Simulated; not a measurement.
The gradient vanishes at this geometry of [I3Si]+ (point group D3h).

```xyz
4

I     -1.8954    -1.3702    -0.0641
Si     0.0001     0.0000     0.0005
I      2.1356    -0.9554    -0.0293
I     -0.2403     2.3255     0.0929
```
Charge +1, spin multiplicity 1.

Task: A frequency calculation with PBE0/def2-TZVP with def2 ECPs, restricted as run follows. What does it show?

Result: Minimum. Modes (cm⁻¹): 78, 78, 165, 189, 505, 505.
